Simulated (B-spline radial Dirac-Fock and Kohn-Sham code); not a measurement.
# Characteristic X-ray lines: Fr⁵⁰⁺

System: francium as Fr⁵⁰⁺ in the configuration [Kr] 4d1.

Calculated with an atomic code on a B-spline grid, using ΔSCF Dirac-Fock with Breit, self-energy and vacuum polarisation, finite nucleus, configuration average. A line energy is the difference of two single-hole energies; the list is a selection of electric-dipole transitions between resolved j subshells. Correlation energy is missing from these numbers.

```
        line  energy (keV)  wavelength (Å)
 Kβ2' (K-N3)       100.797         0.12300
Kβ2'' (K-N2)       100.575         0.12328
  Kβ1 (K-M3)        97.591         0.12705
  Kβ3 (K-M2)        96.908         0.12794
  Kα1 (K-L3)        86.107         0.14399
  Kα2 (K-L2)        83.228         0.14897
 Lγ3 (L1-N3)        18.304         0.67736
 Lγ2 (L1-N2)        18.082         0.68567
 Lγ5 (L2-N1)        17.194         0.72108
 Lβ3 (L1-M3)        15.098         0.82120
 Lβ1 (L2-M4)        14.869         0.83382
 Lβ4 (L1-M2)        14.415         0.86010
```
